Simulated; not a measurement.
One change: `C#C[Si](C)(C)Cl` becomes `C#C[SiH](C)Cl`.

PBE0-D4/def2-TZVP geometries, multiplicity 1.

```
                                        property  `C#C[Si](C)(C)Cl`
           LUMO energy (ωB97M-V/def2-TZVPP) / eV               1.84
             LUMO energy (B3LYP/def2-TZVPP) / eV              -0.40
              HOMO energy (PBE0/def2-TZVPP) / eV              -8.20
               HOMO energy (PBE/def2-TZVPP) / eV              -6.96
           HOMO–LUMO gap (B3LYP/def2-TZVPP) / eV               7.57
size of the dipole moment (B3LYP/def2-TZVPP) / D               1.99
```

(1) Give the same properties after the change, and the shifts. (Estimate.)

Results:

(1) The program gave:
| property | `C#C[SiH](C)Cl` | shift |
| --- | --- | --- |
| LUMO energy (ωB97M-V/def2-TZVPP) / eV | 1.54 | -0.30 |
| LUMO energy (B3LYP/def2-TZVPP) / eV | -0.67 | -0.27 |
| HOMO energy (PBE0/def2-TZVPP) / eV | -8.37 | -0.17 |
| HOMO energy (PBE/def2-TZVPP) / eV | -7.13 | -0.17 |
| HOMO–LUMO gap (B3LYP/def2-TZVPP) / eV | 7.46 | -0.11 |
| size of the dipole moment (B3LYP/def2-TZVPP) / D | 1.87 | -0.12 |

With PBE0 the HOMO falls by 0.17 eV and the LUMO falls by 0.28 eV, so the gap narrows by about 0.11 eV. PBE moves the HOMO by -0.17 eV and ωB97M-V by -0.16 eV. Dipoles are sizes alone; their direction can turn.

B3LYP here is the variant with VWN-RPA as its local correlation; programs differ in this.

Positive LUMOs are unbound, so they and the gaps depend on the basis.

Wall times of runs on species here (10 to 13 atoms): PBE0-D4/def2-TZVPP single point (2 runs), 2.1 to 2.3 s each on 2 to 4 threads, plus one NVIDIA H100 GPU for one of the runs; PBE0-D4/def2-TZVP vibrational analysis, 96 s on 4 threads. The processor was AMD EPYC 7R13 (where recorded). Some hosts and some GPUs were shared with other jobs. The program was a development build.
